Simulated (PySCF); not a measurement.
NMR data simulated for an unnamed compound:

$^{1}$H NMR (400 MHz, computed): δ 3.08 (s, 4H), 2.77 (s, 6H).

$^{13}$C{$^{1}$H} NMR (computed): δ 165.4 (C), 49.1 (CH2), 33.4 (CH3).

Computational details: B97-2/pcSseg-2 with gauge-including orbitals, PBE0-D3(BJ)/def2-TZVP geometry, in PySCF (isolated molecule, no relativistic terms, one averaged value for each set of equivalent atoms, one conformer).

Chemical shifts δ = σref − σ; $^{1}$H and $^{13}$C vs TMS, all at this level.

Which of these does the molecule contain: an N-methyl group, a CF3 group, a nitrile, a Si–H bond?

Answers


- An N-methyl group: yes (δC 33.4; δH 2.77 (s)).
- A CF3 group: no.
- A nitrile: no.
- A Si–H bond: no.

The data belong to SMILES CN1CCN(C)C1=O, C5H10N2O; they needn't prove each group on their own.

Carbon signals by region: 1 in the far downfield region (above 160 ppm), 2 below 50 ppm. Above 160 ppm: 165.4, urea carbonyl carbon.

Shifts are as computed. Against solution values, carbons near 30 ppm lie about +3 ppm off and those near 130 ppm about +7 ppm. Of 1211 compounds with measured shifts, 218 miss one by over three times the rms of a fit or turn the order of signals round; such compounds aren't used in these exercises. No couplings were computed; multiplicities are counted from neighbouring protons, with m where these are inequivalent, close in shift, in a saturated or five-membered ring or joined by F or P, and br s for small geminal =CH2 splittings.

Cost: the B97-2/pcSseg-2 NMR shielding run behind this (18 atoms in its input) took 50 s on 2 threads of AMD EPYC 7R13, with a peak memory of 2.6 GiB. The host was shared with other jobs, which can slow a run.
